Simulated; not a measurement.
Isolated molecules relaxed with PBE0-D4/def2-TZVP; ΔE leaves out vibrations. CCSD(T)/CBS is the MP2 limit (def2-TZVPP, def2-QZVPP) plus CCSD(T) − MP2 in def2-TZVPP, frozen cores. Functionals use def2-TZVPP. One conformer a species, not always the lowest.

Consider the substitution at a C–C bond: `CCOC(=O)CC` + `O[SiH2][SiH](O)F` → `CO[SiH2][SiH](O)F` + `CCC(=O)OC`.

```
            species  PBE energy (Eh)
       `CCOC(=O)CC`       -346.73001
 `O[SiH2][SiH](O)F`       -832.01369
`CO[SiH2][SiH](O)F`       -871.26415
        `CCC(=O)OC`       -307.45507
```

Problem. Work out ΔE.

Solution. ΔE = (-871.26415) + (-307.45507) − (-346.73001) − (-832.01369) = 0.02448 Eh = +64.3 kJ/mol. CCSD(T)/CBS gives +68.5 kJ/mol.

Largest T1 diagnostic among the species: 0.013.

In def2-TZVPP, CCSD(T) changes the Hartree–Fock value by +15.5 kJ/mol (the triples alone add +1.9 kJ/mol) and MP2 changes it by +20.1 kJ/mol.

Wall-clock times of runs on species here: PBE0-D4/def2-TZVP vibrational analysis (2 runs), 84 s to 2.1 min each. They ran on 2 to 4 threads (processor not recorded), plus one NVIDIA H100 GPU for one of the runs. Some shared GPUs; development build.
